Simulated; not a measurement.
A set of 12 reactions (redistribution), with CCSD(T)/CBS values in kJ/mol:

```tsv
reaction	ΔE
`O=[C](O)[GeH3]` + `C[O][Y]([OH])[OH]` → `[CH3][GeH2][C](=O)O` + `[OH][Y]([OH])[OH]`	-91.1
`OC[SiH]1C[SiH2]1` + `N[SiH2]CCl` → `N[SiH]1C[SiH2]1` + `OC[SiH2]CCl`	-15.6
`[CH3][SnH]([AlH2])[SiH3]` + `BOC[SiH](F)F` → `F[SiH](F)C[O][AlH2]` + `[BH2][SnH]([CH3])[SiH3]`	62.8
`C[Se][In]([F])[F]` + `[NH2][Ti]([OH])([F])[Cl]` → `C[Se][Ti]([OH])([F])[Cl]` + `[NH2][In]([F])[F]`	66.7
`C[O][In]([SH])[O]C` + `N[SiH](O)Cl` → `C[O][In]([NH2])[SH]` + `CO[SiH](O)Cl`	-36.7
`[F][AlH][SeH]` + `CCB(O)O[SiH3]` → `O[B](O[SiH3])[AlH][F]` + `CC[SeH]`	208.4
`O[SiH2][SiH](O)[SiH3]` + `BO[SiH](C)F` → `C[SiH](F)O[SiH2]O` + `B[SiH](O)[SiH3]`	14.3
`N=[C]1[CH2][GeH]1[F]` + `C[CH2][Ga]([OH])[F]` → `N=[C]1[CH2][GeH]1[OH]` + `C[CH2][Ga]([F])[F]`	-6.0
`C[CH](C)[AlH][SH]` + `[OH][Ga]([OH])[OH]` → `[OH][AlH][SH]` + `C[CH](C)[Ga]([OH])[OH]`	-90.3
`C#CBF` + `SB[SiH2][SeH]` → `C#CB[SiH2][SeH]` + `FBS`	13.0
`[CH3][GaH][CH2]S` + `FB1CC1` → `[F][GaH][CH2]S` + `CB1CC1`	11.3
`[SH][InH2]` + `O=[CH][SnH2][OH]` → `[OH][InH][SH]` + `O=[CH][SnH3]`	-14.2
```

Program: an electronic-structure code. Geometries: PBE0-D4/def2-TZVP. ΔE: electronic, gas phase. CCSD(T)/CBS adds triple-zeta CCSD(T) − MP2 to the extrapolated MP2 energy (def2 sets, frozen cores). This one scheme is used for every species. Functionals use def2-TZVPP. B3LYP here is the variant with VWN-RPA as its local correlation; programs differ in this. def2 core potentials past Kr. For Ga, Ge, In, Se, Sn, Ti, Y outer-core shells are correlated without core-valence functions, which leaves a few kJ/mol of doubt a bond. Scalar relativity is left out up to krypton. One conformer a species, not always the lowest. Close contacts that the SMILES don't draw, and that count in the energies: H···Si 1.64 Å in `OC[SiH]1C[SiH2]1`; Se···B 2.28 Å in `C#CB[SiH2][SeH]`; S···Ga 2.67 Å in `[CH3][GaH][CH2]S`; S···Ga 2.77 Å in `[F][GaH][CH2]S`.

(1) Give the mean, mean absolute and largest difference (level minus CCSD(T)/CBS, kJ/mol) for: PBE-D4, r2SCAN-D4, PBE0-D4, B2PLYP, PBE, r2SCAN, PBE0, B3LYP, HF/def2-TZVPP, MP2/def2-TZVPP, CCSD/def2-TZVPP, HF/def2-QZVPP, MP2/CBS(def2), CCSD/CBS(def2). (Estimate.)

The largest T1 diagnostic in the set is 0.024, for `[NH2][Ti]([OH])([F])[Cl]` (customary mark 0.02).

CCSD(T)/CBS is a level of theory with its own doubt, and the functionals carry their triple-zeta basis error, so these figures describe this set and don't rank the functionals.

Answers

(1) The calculation gave: 
```csv
level,mean,mean absolute,largest
PBE-D4,1.4,8.1,-20.8
r2SCAN-D4,0.3,4.0,-12.5
PBE0-D4,1.9,5.7,-13.5
B2PLYP,0.2,2.8,8.6
PBE,1.6,8.4,-19.0
r2SCAN,0.4,4.2,-12.1
PBE0,2.2,6.2,-12.1
B3LYP,2.2,5.0,15.2
HF/def2-TZVPP,5.3,14.5,42.1
MP2/def2-TZVPP,-2.8,4.2,-12.7
CCSD/def2-TZVPP,0.9,3.1,7.8
HF/def2-QZVPP,5.2,15.0,42.4
MP2/CBS(def2),-2.8,3.8,-10.2
CCSD/CBS(def2),0.9,2.8,10.7
```

Wall times of runs on species here (5 to 15 atoms): PBE-D4/def2-TZVPP single point (48 runs), 0.7 to 23 s each on 2 to 4 threads, plus one NVIDIA H100 GPU for 5 of the runs; r2SCAN-D4/def2-TZVPP single point (48 runs), 1.1 to 30 s each on 2 to 4 threads, plus one NVIDIA H100 GPU for 5 of the runs; PBE0-D4/def2-TZVP relaxation (48 runs), 3.8 s to 4 min each on 2 to 4 threads, plus one NVIDIA H100 GPU for 6 of the runs; PBE0-D4/def2-TZVP vibrational analysis (33 runs), 15 s to 6.7 min each on 2 to 4 threads, plus one NVIDIA H100 GPU for one of the runs. They ran on various AMD EPYC, Arm Neoverse and Intel Xeon processors (where recorded). Some hosts and some GPUs were shared with other jobs. The program was a development build.
